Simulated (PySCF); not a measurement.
B(H)2(OH)(MeCN) (C₂H₆BNO), SMILES OB.C(C)#N (of its parts, which are bonded in the computed structure), neutral, multiplicity 1. Atoms are numbered in the order given.

```xyz
11

B      1.2351    -0.4715    -1.1158
H      1.4888    -1.6486    -0.8711
H      2.1403     0.3095    -0.8561
O      0.5363    -0.1666    -2.3051
H      0.0726    -0.9375    -2.6467
C     -1.3357     0.5865     2.1863
C     -0.4805     0.1926     1.0778
N      0.2002    -0.1111     0.1994
H     -1.5831    -0.2892     2.8049
H     -2.2671     1.0259     1.7987
H     -0.8215     1.3335     2.8097
```
Charge 0, spin multiplicity 1.

Geometry: B3LYP-D3(BJ)/def2-SVP. The structure was generated by enumeration; whether it is a known compound was not checked.

Two levels are set side by side: PBE/pcSseg-1 (PySCF) and PBE0/pcSseg-1 (PySCF). GIAO shifts against BF3 (¹¹B), H2O (¹⁷O), NH3 (¹⁵N), TMS (¹H), TMS (¹³C) at the same level; non-relativistic, no solvent, atoms listed together averaged. Differences are taken from unrounded values.

| quantity | PBE |
|---|---|
| δ(¹¹B) of B1 (ppm) | -15.6 |
| δ(¹H) of H2, H3 (ppm) | 3.99 |
| δ(¹⁷O) of O4 (ppm) | 50.7 |
| δ(¹H) of H5 (ppm) | 0.94 |
| δ(¹³C) of C6 (ppm) | 4.1 |
| δ(¹³C) of C7 (ppm) | 116.1 |
| δ(¹⁵N) of N8 (ppm) | 260.7 |

Task: These are the PBE values. What does PBE0 give? (An estimate is asked for; the answer gives what the named calculation found.)

Result: 
```
quantity                PBE0  PBE minus PBE0
---------------------  -----  --------------
δ(¹¹B) of B1 (ppm)     -15.2            -0.4
δ(¹H) of H2, H3 (ppm)   3.76            0.23
δ(¹⁷O) of O4 (ppm)      41.5             9.2
δ(¹H) of H5 (ppm)       1.03           -0.09
δ(¹³C) of C6 (ppm)       4.3            -0.2
δ(¹³C) of C7 (ppm)     119.2            -3.1
δ(¹⁵N) of N8 (ppm)     260.0             0.7
```

Rough cost on one machine, each run with all the roots and properties that it gave: PBE0 against PBE within a factor of 2.
